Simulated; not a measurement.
## A relaxation, step by step

C2H8GaN, closed shell, PBE0-D4/def2-TZVP. Settings:

```yaml
hamiltonian: {xc: pbe0, dispersion: d4}
relax: {f_tol: 0.005, max_steps: 200}
```

Start, a step off a saddle point along its unstable mode:

```
12
angstrom
Ga -1.1146 -0.8651 1.1085
N 0.9389 -0.6410 0.5525
C 1.6358 0.2897 -0.3872
H 0.6239 -0.5998 1.6128
C -2.0991 0.2698 -0.2104
H 1.4872 -1.5019 0.6304
H 1.0152 1.1663 -0.5777
H 1.8194 -0.1802 -1.3738
H 2.6000 0.6178 0.0047
H -3.1338 0.3513 0.1326
H -1.6795 1.2785 -0.2868
H -2.0937 -0.1853 -1.2057
```

```tsv
step	energy less the last (meV)	largest force component (eV/Å)
1	1140.5	1.770
4	102.3	0.491
7	46.9	0.041
10	28.7	0.218
13 (rejected trial)	26.7	0.219
16	24.7	0.114
19	22.9	0.098
22	20.1	0.040
25	19.1	0.009
28	15.3	0.096
31 (rejected trial)	14.9	0.202
34	9.8	0.084
37	6.7	0.070
40 (rejected trial)	5.3	0.044
43 (rejected trial)	4.5	0.248
46	1.1	0.099
49	0.1	0.016
52	0.0	0.009
53	0.0	0.003
```

Step 34, positions (Å) and forces (eV/Å):

```tsv
atom	x	y	z	Fx	Fy	Fz
Ga1	-1.215	-1.556	0.266	0.001	0.049	-0.002
N2	0.900	-0.493	0.734	0.017	-0.001	0.002
C3	1.493	0.038	-0.492	-0.016	0.001	0.004
H4	0.766	0.244	1.419	0.006	-0.028	-0.032
C5	-1.966	0.339	-0.088	0.008	0.042	-0.018
H6	1.497	-1.196	1.153	-0.013	0.032	-0.015
H7	0.849	0.827	-0.884	0.030	-0.037	0.012
H8	1.544	-0.757	-1.241	-0.006	0.028	0.033
H9	2.500	0.445	-0.350	-0.012	-0.002	-0.008
H10	-3.061	0.308	-0.128	0.028	0.012	-0.010
H11	-1.685	1.082	0.672	-0.010	-0.066	-0.051
H12	-1.622	0.718	-1.063	-0.032	-0.029	0.084
```

Last step (53):

Ga1  (-1.174, -1.527, 0.023)
N2  (0.855, -0.387, 0.641)
C3  (1.604, -0.073, -0.572)
H4  (0.609, 0.457, 1.145)
C5  (-2.036, 0.350, 0.043)
H6  (1.399, -0.975, 1.260)
H7  (0.997, 0.570, -1.211)
H8  (1.801, -0.997, -1.120)
H9  (2.557, 0.431, -0.381)
H10  (-3.075, 0.327, -0.302)
H11  (-2.042, 0.757, 1.064)
H12  (-1.496, 1.065, -0.590)
(Å)

Hardware: 8 CPU threads of an Arm Neoverse V1, shared host. Wall time about 93 s.
